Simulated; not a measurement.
One change: `C=COCC` becomes `C=C[O][GaH2]`.

PBE0-D4/def2-TZVP geometries, multiplicity 1. Each molecule was computed in one conformer, which needn't be the lowest.

Scalar relativity is left out up to krypton.

```
                                          property  `C=COCC`
             HOMO energy (ωB97M-V/def2-TZVPP) / eV     -8.94
  size of the dipole moment (B3LYP/def2-TZVPP) / D      0.98
                LUMO energy (PBE0/def2-TZVPP) / eV      0.94
                 HOMO energy (PBE/def2-TZVPP) / eV     -5.48
size of the dipole moment (ωB97M-V/def2-TZVPP) / D      0.96
    zero-point energy (PBE0-D4/def2-TZVP) / kJ/mol     298.8
```

Task: Give the same properties after the change, and the shifts. (Best estimate.)

Result: the program gave:
| property | `C=C[O][GaH2]` | shift |
| --- | --- | --- |
| HOMO energy (ωB97M-V/def2-TZVPP) / eV | -8.90 | 0.04 |
| size of the dipole moment (B3LYP/def2-TZVPP) / D | 1.23 | 0.25 |
| LUMO energy (PBE0/def2-TZVPP) / eV | -1.51 | -2.45 |
| HOMO energy (PBE/def2-TZVPP) / eV | -5.57 | -0.09 |
| size of the dipole moment (ωB97M-V/def2-TZVPP) / D | 1.31 | 0.35 |
| zero-point energy (PBE0-D4/def2-TZVP) / kJ/mol | 157.4 | -141.4 |

The zero-point energy changes by -141.4 kJ/mol with -12 modes. Dipoles are sizes alone; their direction can turn.

B3LYP here is the variant with VWN-RPA as its local correlation; programs differ in this.

Positive LUMOs are unbound, so they and the gaps depend on the basis.

Wall times of runs on species here (9 to 13 atoms): PBE0-D4/def2-TZVPP single point (2 runs), 2.7 to 3.2 s each; B97M-V/def2-TZVPP single point (2 runs), 9.5 to 12 s each; PBE0-D4/def2-TZVP relaxation (2 runs), 18 to 46 s each; PBE0-D4/def2-TZVP vibrational analysis (2 runs), 2.3 to 2.7 min each. They ran on 2 to 4 threads of Arm Neoverse V1 or Arm Neoverse V2. The hosts were shared, so the times are rough. The program was a development build.
